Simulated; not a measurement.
Nudged elastic band run: Cl4FSi

The input (input.yaml):

```yaml
crystal:
  periodic: [false, false, false]
  atoms:
    - { symbol: Si, position_ang: [0.001711, 0.0, -0.127063] }
    - { symbol: F, position_ang: [0.00572, 0.0, 1.484685] }
    - { symbol: Cl, position_ang: [1.937295, 0.0, -0.758972] }
    - { symbol: Cl, position_ang: [-0.968367, 1.677508, -0.752041] }
    - { symbol: Cl, position_ang: [-0.968367, -1.677508, -0.752041] }
    - { symbol: Cl, position_ang: [-0.00579, 0.0, 4.257532] }
magnetization:
  spin_polarized: true
  initial_magnetization: 1
basis:
  gaussian: { orbitals: def2-SVP }
hamiltonian:
  xc: b3lyp
  dispersion: d4
neb:
  order_check: false
  images: 5
  f_tol: 0.05
  max_iterations: 60
  final_atoms:
    - { symbol: Si, position_ang: [-0.1792031, 0.0, -0.02443629] }
    - { symbol: F, position_ang: [-0.79837419, 0.0, 1.46640038] }
    - { symbol: Cl, position_ang: [1.84939808, 0.0, 0.1236544] }
    - { symbol: Cl, position_ang: [-0.83604272, 1.678988, -0.97147631] }
    - { symbol: Cl, position_ang: [-0.83604272, -1.678988, -0.97147631] }
    - { symbol: Cl, position_ang: [0.80246665, 0.0, 3.72943413] }
  initial_path:
    images:
      - { positions_ang: [[0.001711, 0.0, -0.127063], [0.00572, 0.0, 1.484685], [1.937295, 0.0, -0.758972], [-0.968367, 1.677508, -0.752041], [-0.968367, -1.677508, -0.752041], [-0.00579, 0.0, 4.257532]] }
      - { positions_ang: [[0.00110457, 0.0, -0.08470864], [0.00389648, 0.0, 1.60312335], [1.96098126, 0.0, -0.7425448], [-0.98006005, 1.69770533, -0.73772896], [-0.98006005, -1.69770533, -0.73772896], [-0.0036602, 0.0, 4.051688]] }
      - { positions_ang: [[0.00049814, 0.0, -0.04235428], [0.00207296, 0.0, 1.7215617], [1.98466752, 0.0, -0.7261176], [-0.99175311, 1.71790267, -0.72341691], [-0.99175311, -1.71790267, -0.72341691], [-0.00153041, 0.0, 3.84584401]] }
      - { positions_ang: [[-0.00010828, 0.0, 8.0e-08], [0.00024944, 0.0, 1.84000005], [2.00835378, 0.0, -0.70969041], [-1.00344616, 1.7381, -0.70910487], [-1.00344616, -1.7381, -0.70910487], [0.00059939, 0.0, 3.64000001]] }
      - { positions_ang: [[-0.05980655, 0.0, -0.00814537], [-0.26595844, 0.0, 1.71546683], [1.95536855, 0.0, -0.43190881], [-0.94764502, 1.718396, -0.79656202], [-0.94764502, -1.718396, -0.79656202], [0.26788848, 0.0, 3.66981138]] }
      - { positions_ang: [[-0.11950483, 0.0, -0.01629083], [-0.53216631, 0.0, 1.5909336], [1.90238331, 0.0, -0.15412721], [-0.89184387, 1.698692, -0.88401916], [-0.89184387, -1.698692, -0.88401916], [0.53517756, 0.0, 3.69962276]] }
      - { positions_ang: [[-0.1792031, 0.0, -0.02443629], [-0.79837419, 0.0, 1.46640038], [1.84939808, 0.0, 0.1236544], [-0.83604272, 1.678988, -0.97147631], [-0.83604272, -1.678988, -0.97147631], [0.80246665, 0.0, 3.72943413]] }
```

Command:

```bash
$ dft run input.yaml --threads 4 --pin off --max-ram 5120MiB --backend cpu --events-out ev --progress --plain --runs-dir out
```

Output, in part (warnings, iteration lines, the closing report on the highest movable image, with atoms numbered from 0):

```
NEB end point (image 0): max|allowed force component| = 2.038e-2 eV/Å (the criterion of neb.relax_end_points is 1.000e-2)
NEB end point (image 6): max|allowed force component| = 1.320e-2 eV/Å (the criterion of neb.relax_end_points is 1.000e-2)
NEB iter   1: max|band force component| = 8.702e0 eV/Å  barrier→ = 2.4454 eV  barrier← = 2.4844 eV  Δτ_max = 0.2000 Å  (584 SCF iters)
NEB iter   2: max|band force component| = 6.907e0 eV/Å  barrier→ = 1.2822 eV  barrier← = 1.3212 eV  Δτ_max = 0.1981 Å  (237 SCF iters)
NEB iter   3: max|band force component| = 1.874e0 eV/Å  barrier→ = 0.4455 eV  barrier← = 0.4844 eV  Δτ_max = 0.1396 Å  (303 SCF iters)
NEB iter   4: max|band force component| = 1.048e0 eV/Å  barrier→ = 0.1252 eV  barrier← = 0.1642 eV  Δτ_max = 0.0988 Å  (328 SCF iters)
NEB iter   5: max|band force component| = 5.741e-1 eV/Å  barrier→ = 0.0436 eV  barrier← = 0.0825 eV  Δτ_max = 0.0871 Å  (267 SCF iters)
NEB iter   6: max|band force component| = 4.153e-1 eV/Å  barrier→ = 0.0096 eV  barrier← = 0.0486 eV  CI = image 3  Δτ_max = 0.0780 Å  (337 SCF iters)
NEB iter   7: max|band force component| = 2.033e-1 eV/Å  barrier→ = -0.0015 eV  barrier← = 0.0374 eV  CI = image 1  Δτ_max = 0.0560 Å  (386 SCF iters)
NEB iter   8: max|band force component| = 8.125e-2 eV/Å  barrier→ = -0.0010 eV  barrier← = 0.0380 eV  CI = image 1  Δτ_max = 0.0346 Å  (387 SCF iters)
NEB iter   9: max|band force component| = 2.076e-2 eV/Å  barrier→ = -0.0006 eV  barrier← = 0.0384 eV  CI = image 1  Δτ_max = 0.0000 Å  (950 SCF iters)
Total energy: -60671.02847833 eV, -2229.6191722786 hartree
Atom 0 at    -0.019265     0.000000    -0.126080 Å, force    -0.011054    -0.000000    -0.010123 eV/Å
Atom 1 at    -0.083602     0.000000     1.483834 Å, force     0.001118    -0.000000     0.007794 eV/Å
Atom 2 at     1.939559     0.000000    -0.682360 Å, force    -0.005371     0.000000     0.005826 eV/Å
Atom 3 at    -0.965403     1.675979    -0.791359 Å, force     0.005716     0.004978    -0.001730 eV/Å
Atom 4 at    -0.965403    -1.675979    -0.791358 Å, force     0.005716    -0.004978    -0.001730 eV/Å
Atom 5 at     0.096317    -0.000000     4.259422 Å, force     0.003876    -0.000000    -0.000038 eV/Å
Dipole moment:     0.006167     0.000000    -0.205566 e Å
```

The forces met the threshold. The highest image is an end point: on this band no image between the ends rises above it.

Final band:

```json
{"image": "0", "path coordinate (Å)": "0.00", "energy (kJ/mol)": "0.0"}
{"image": "1", "path coordinate (Å)": "0.17", "energy (kJ/mol)": "-0.1"}
{"image": "2", "path coordinate (Å)": "0.46", "energy (kJ/mol)": "-0.4"}
{"image": "3", "path coordinate (Å)": "0.75", "energy (kJ/mol)": "-1.1"}
{"image": "4", "path coordinate (Å)": "1.04", "energy (kJ/mol)": "-2.0"}
{"image": "5", "path coordinate (Å)": "1.34", "energy (kJ/mol)": "-3.0"}
{"image": "6", "path coordinate (Å)": "1.63", "energy (kJ/mol)": "-3.8"}
```

The run took 6.7 min on 4 threads of Arm Neoverse N1, on a shared host, peak memory 0.47 GiB.
